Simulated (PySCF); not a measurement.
Sn(vinyl)(SiH3)3, C₂H₁₂Si₃Sn.
Cartesian coordinates in Å at the PBE0-D3(BJ)/def2-SVP level; atoms count from 1:
```xyz
18
C2H12Si3Sn angstrom
Sn    -0.1200    0.2056   -0.1066
C     -0.0274   -0.1214    2.0175
C      0.6250   -1.1469    2.5702
H     -0.5460    0.5917    2.6703
H      1.1638   -1.8939    1.9752
H      0.6546   -1.2927    3.6571
Si     2.2810    0.3061   -1.0135
H      3.0486   -0.8859   -0.5348
H      2.9804    1.5426   -0.5460
H      2.2759    0.2963   -2.5094
Si    -1.4026    2.3740   -0.5964
H     -2.8009    2.2829   -0.0725
H     -1.4629    2.6079   -2.0723
H     -0.7311    3.5472    0.0441
Si    -1.3198   -1.7923   -1.1874
H     -0.6695   -3.0691   -0.7561
H     -1.2463   -1.7037   -2.6790
H     -2.7592   -1.8316   -0.7824
```

Method used: PBE0-D3(BJ)/def2-SVP geometry optimisation, gas phase, def2 core potentials past Kr (PySCF).

Q: Which atoms are bound to Sn1, and at what distances?

A: 4 atoms: C2 2.151 Å, Si11 2.567 Å, Si7 2.568 Å, Si15 2.569 Å. The nearest atom not counted as bound is H4, at 2.84 Å.

Q: List the angles at Sn1.

A: 
```json
{"angle": "Si7–Sn1–Si11", "degrees": "111.5", "distance of the outer atoms (Å)": "4.24"}
{"angle": "Si11–Sn1–Si15", "degrees": "110.1", "distance of the outer atoms (Å)": "4.21"}
{"angle": "C2–Sn1–Si11", "degrees": "109.8", "distance of the outer atoms (Å)": "3.87"}
{"angle": "Si7–Sn1–Si15", "degrees": "108.6", "distance of the outer atoms (Å)": "4.17"}
{"angle": "C2–Sn1–Si15", "degrees": "108.5", "distance of the outer atoms (Å)": "3.84"}
{"angle": "C2–Sn1–Si7", "degrees": "108.3", "distance of the outer atoms (Å)": "3.83"}
```

Q: What is the shape at Sn1?

A: Tetrahedral: angles from 108.3° to 111.5°; τ4 = (360° − α − β)/141° = 0.98 with α and β the two widest (0 for a square, 1 for a tetrahedron).

Q: What are the other bond lengths?

A: C2–C3 1.335 Å; C2–H4 1.097 Å; C3–H5 1.097 Å; C3–H6 1.097 Å; Si7–H8 and 8 like bonds 1.496 Å.

Q: Give some angles away from the centre.

A: Sn1–C2–C3 123.1°.

Q: What are the rotational constants (commonest isotopes, rigid rotor)?

A: A = 976.2, B = 877.6, C = 802.0 MHz: an asymmetric top.

Point group: near Cs, missed by 0.20 Å at most; the miss may be what the optimiser left on a soft mode. Charge 0, singlet. Not checked by PBE0-D3(BJ)/def2-SVP frequencies.

One conformer stands for the species.

Cost: the PBE0-D3(BJ)/def2-SVP geometry optimisation behind this (18 atoms in its input) took 5.6 min (wall time) on one thread of Arm Neoverse V2, with a peak memory of 0.71 GiB. The host was shared, so the time is rough.
